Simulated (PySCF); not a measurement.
**Ionisation energy of U⁸⁶⁺ by level of theory**

U⁸⁶⁺ [He] 2s2 2p2 [2p1/2^2, M_J = 0] → U⁸⁷⁺ [He] 2s2 2p1 [2p1/2^1, M_J = 1/2], as a difference of total energies. Calculation: PySCF 2.14, in an uncontracted even-tempered set (16 s from 86 bohr⁻², ratio 2.4; 13 p from 110 bohr⁻², ratio 2.4; 5 d from 360 bohr⁻², ratio 2.6; 4 f from 540 bohr⁻², ratio 2.6); the two-component X2C-1e Hamiltonian. Correlated levels: nothing frozen; the 20 highest virtual spinors dropped. "Screened" scales the spin-orbit matrix elements by Boettger's factors to mimic the two-electron term; Breit and QED terms are absent.

| method | ionisation energy (eV) |
| --- | --- |
| GHF (spin-free) | 28192.1 |
| GMP2 (spin-free) | 28192.6 |
| GHF (screened spin-orbit) | 31125.6 |
| GMP2 (screened spin-orbit) | 31127.8 |

Task: How much does correlation contribute at GMP2 (screened spin-orbit)?

Result: 31127.8 − (31125.6) = 2.2 eV, measured against GHF (screened spin-orbit).

For this ion Breit and QED terms and the two-electron picture change, all absent here, outweigh the correlation shift from GHF to GMP2.

The spin-free rows relax to the high-spin LS determinant and lack the spin-orbit shift.

The labels give the starting determinants; with spin-orbit coupling the two ends relaxed to ⟨J²⟩ = 0.00, ⟨L²⟩ = 1.33, ⟨S²⟩ = 1.33 and ⟨J²⟩ = 0.75, ⟨L²⟩ = 2.00, ⟨S²⟩ = 0.75.

For comparison: 31060 ± 240 eV (theoretical estimate listed by NIST; NIST Atomic Spectra Database, ionization energies).
